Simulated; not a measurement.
Coulomb parameter of the 5f shell of neutral curium in the model configuration [Rn] 5f5.5 6d1 7s2 7p1.5, as a second difference U = [E(n + 0.25) + E(n - 0.25) - 2 E(n)] / (0.25)^2 with all orbitals relaxed. "Bare": the charge of the atom changes with n. "Screened": the 7p shell takes up the change at fixed total charge, which measures U(5f,5f) + U(7p,7p) - 2 U(5f,7p). Calculated with a radial shooting solver on a logarithmic mesh with Libxc functionals: scalar-relativistic Kohn-Sham, BLYP, spin-unpolarised, spherical densities, finite nucleus; Fermi nuclear charge, rms radius 5.8153 fm. Estimate both.

Answer. U(bare) = 11.843 eV, U(screened by 7p) = 6.238 eV, against the Slater integral F0(5f,5f) = 21.529 eV with frozen orbitals. The step up makes a negative ion, whose loosely bound charge lowers the bare value.

Cost: 5 timed runs behind this took 0.18 s of wall time each, on one thread (processor not recorded).
